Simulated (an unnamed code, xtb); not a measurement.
## C4H7FOS: which of two isomers lies lower

Structure a is `CC(=O)CSCF`, a singlet and structure b is `F[C@@H]1C[C@H](S)CO1`, a singlet. Both are isolated molecules in the gas phase, relaxed with PBE-D3(BJ)/def2-SVP; the shapes shown needn't be the lowest conformers.

a (Å):

```yaml
atoms:
  - { symbol: C, position_ang: [0.3960, 2.0886, 2.3004] }
  - { symbol: C, position_ang: [-0.3868, 1.7688, 1.0437] }
  - { symbol: C, position_ang: [0.4276, 1.4503, -0.2037] }
  - { symbol: C, position_ang: [-0.8784, -0.9519, -0.6472] }
  - { symbol: F, position_ang: [-1.1716, -0.7117, -1.9737] }
  - { symbol: O, position_ang: [-1.6091, 1.7069, 1.0203] }
  - { symbol: S, position_ang: [0.7741, -0.3620, -0.1862] }
  - { symbol: H, position_ang: [1.1772, 1.3204, 2.4732] }
  - { symbol: H, position_ang: [0.9182, 3.0617, 2.1798] }
  - { symbol: H, position_ang: [-0.2860, 2.1417, 3.1678] }
  - { symbol: H, position_ang: [-0.1404, 1.6906, -1.1227] }
  - { symbol: H, position_ang: [1.4163, 1.9486, -0.2238] }
  - { symbol: H, position_ang: [-0.8702, -2.0461, -0.4514] }
  - { symbol: H, position_ang: [-1.6391, -0.4448, -0.0154] }
```

b (Å):

| atom | x (Å) | y (Å) | z (Å) |
| --- | --- | --- | --- |
| C | 0.1917 | -0.2987 | 0.8667 |
| C | 1.3316 | -0.1459 | -0.1363 |
| C | 0.6468 | -0.5456 | -1.4558 |
| C | -0.3532 | -1.6141 | -0.9690 |
| F | -0.5854 | 0.8814 | 0.8770 |
| O | -0.5677 | -1.3698 | 0.4356 |
| S | -0.1238 | 0.8654 | -2.3584 |
| H | 0.4905 | -0.4669 | 1.9229 |
| H | 2.1285 | -0.8762 | 0.1182 |
| H | 1.7683 | 0.8690 | -0.1510 |
| H | 1.3634 | -0.9665 | -2.1868 |
| H | -0.8193 | 1.3183 | -1.2774 |
| H | -1.3180 | -1.5621 | -1.5120 |
| H | 0.0629 | -2.6406 | -1.0791 |

Estimate E(b) − E(a) at the level CCSD(T)/def2-SVP + ΔMP2/def2-TZVPP.

Calculated at CCSD(T)/def2-SVP + ΔMP2/def2-TZVPP: E(b) − E(a) = −16.4 kJ/mol, so structure b lies lower.

How the difference moves with the method:

```csv
level,geometry,E(b) − E(a) (kJ/mol),departure from the last row (kJ/mol),"job, with rough time for the two"
GFN2-xTB,GFN2-xTB,−82.1,−65.7,optimisation
HF/STO-3G,GFN2-xTB,−109.5,−93.0,"single point, 0.4 s"
r2SCAN-D4/def2-SVP,GFN2-xTB,−24.9,−8.5,"single point, 4.1 s"
PBE-D3(BJ)/def2-SVP,PBE-D3(BJ)/def2-SVP,−21.6,−5.2,"optimisation, 25 s"
HF/def2-SVP,PBE-D3(BJ)/def2-SVP,−20.9,−4.5,part of the CCSD(T) run
MP2/def2-SVP,PBE-D3(BJ)/def2-SVP,−23.9,−7.5,part of the CCSD(T) run
CCSD(T)/def2-SVP,PBE-D3(BJ)/def2-SVP,−23.4,−7.0,single point
CCSD(T)/def2-SVP + ΔMP2/def2-TZVPP,PBE-D3(BJ)/def2-SVP,−16.4,,"single point, 76 s"
```

As drawn, b has 1 C–C, 2 C–O, 1 S–H in place of 1 C=O, 1 C–S, 1 C–H. Structure a has no ring, b a 5-membered ring.

None of the levels shown reverses the order. The largest departure from CCSD(T)/def2-SVP + ΔMP2/def2-TZVPP is that of HF/STO-3G, 93.0 kJ/mol. The last row adds to CCSD(T) the change of the MP2 difference between the two basis sets, here +7.0 kJ/mol.

With thermal terms from frequencies at re-optimised GFN2-xTB minima (ideal gas, soft modes damped towards free rotors, one conformer each, 298.15 K, 1 atm): the zero-point term adds +3.6 kJ/mol; ΔH is −17.3 and ΔG −6.1 kJ/mol.

The correlated steps freeze 11 core orbitals. Mirror images aren't counted in ΔG. Run with the unnamed code, xtb 6.7.1; the last row on 4 threads of Arm Neoverse V1 on a shared host.

Wall-clock times with 14 atoms in the input: unnamed code (10 runs), 0.2 to 29 s each. They ran on 4 threads of Arm Neoverse V1. The times give a sense of scale. The machines were shared, so the times are rough. The unnamed code was a development build.
